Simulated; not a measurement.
Starting geometry of a relaxation: Ge2Se, start arrangement: linear chain, atoms in the order Se-Ge-Ge.

```xyz
3

Se     0.0000     0.0000    -2.3663
Ge     0.0000     0.0000     0.0000
Ge     0.0000     0.0000     2.3663
```
Charge 0, spin multiplicity 1.

The numbers are results of PBE-D3(BJ)/def2-TZVP, restricted, not measurements.

After 5 energy evaluations the energy has fallen by 5.58 kcal/mol and the network of the start is kept, and the end is a linear chain Se–Ge–Ge. The end point (C∞v): minimum.

Final geometry:
Distances (Å): Se1–Ge2 2.183, Ge2–Ge3 2.359; angles (°): Se1–Ge2–Ge3 180.0.

Another start of this set ends 42.4 kcal/mol lower at this level (planar, 3 bonds (2 Ge with 2 neighbours, 1 Se with 2 neighbours); C2v). This linear structure has bending modes that are not degenerate, as happens for one component of a Π or Δ state; one real determinant describes such a state only in part, and the triplet of the same configuration is expected lower. The multiplicity was held at 1; other spin states were not compared, and one may lie lower. Bonds are judged by distance (1.2 times the sum of covalent radii, 1.32 for bridging hydrogen, 1.5 where pieces are held stiffly; atoms across a flat four-ring of two O, N, S or halogen bridges, and doubly bridged s-block atoms, are not joined).
